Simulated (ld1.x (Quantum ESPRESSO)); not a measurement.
**PBE TM semilocal dataset for Tm, scalar-relativistic all-electron reference.**

| Property | Result |
| --- | --- |
| Element | thulium |
| Generator | ld1.x (Quantum ESPRESSO) 7.5 |
| Type | norm-conserving Troullier–Martins (semilocal form) |
| Functional | PBE |
| Relativity | scalar-relativistic |
| Frozen core | [Kr] 4d10 4f12 |
| Valence charge | 11 |
| Reference configuration | 5s2 5p6 5d1 6s2 6p0 |
| Partial waves | 5s (bound): rc 1.25 bohr; 5p (bound): rc 1.40 bohr; 5f channel at 0.45 Ry: rc 2.80 bohr; 5d (bound): rc 2.80 bohr |
| Local potential | the d channel |
| Core correction | a·sin(br)/r model core inside 0.88 bohr |

Occupied shells without a wave of their own: 6s. They enter only through the test configuration that unscreens the potential, and ld1.x also counts them in the model core charge.

All-electron outer shells of the reference configuration (PBE, scalar-relativistic, ld1.x):

```tsv
shell	level (eV)	outermost node (bohr)	outermost maximum (bohr)
4d	-178.99	0.24	0.50
5s	-57.66	0.59	1.08
5p	-30.39	0.63	1.24
4f	-9.57	–	0.49
6s	-4.49	1.46	3.17
5d	-1.97	0.71	1.87
6p	-1.34	1.78	4.39
```

Estimate the cutoffs (Ry, on a coarse ladder) from which the occupation-weighted sum of valence levels, in a spherical-Bessel basis at the reference potential, stays within 10 and 1 mRy of its value at 400 Ry.

90 Ry and 160 Ry.

Which valence shell sets the plane-wave cutoff?

5s: its level needs 140 Ry to come within 1 mRy, against 90 Ry for 5p.

Tests: 5s2 5p6 5d1 6s1 6p0; 5s2 5p6 5d1 6s0 6p0; 5s2 5p6 5d0 6s0 6p0; 5s2 5p6 5d0 6s2 6p1; 5s2 5p6 5d1 6s0 6p1; 5s2 5p6 5d2 6s0 6p0; 5s2 5p5 5d1 6s2 6p0. Which has the largest error in its energy relative to the reference configuration, and how large is it?

5s2 5p6 5d0 6s0 6p0, with -1213 meV (all-electron minus pseudo) on +40.04 eV.

ld1.x takes every shell without a wave as core, so the model core holds the 6s electrons as well and exchange and correlation see them twice. This cancels in the reference configuration, but the file is broken for other ones, and its errors say nothing about a proper core correction.

Run time: the run behind this took 1.6 s of wall time on one thread (processor not recorded).
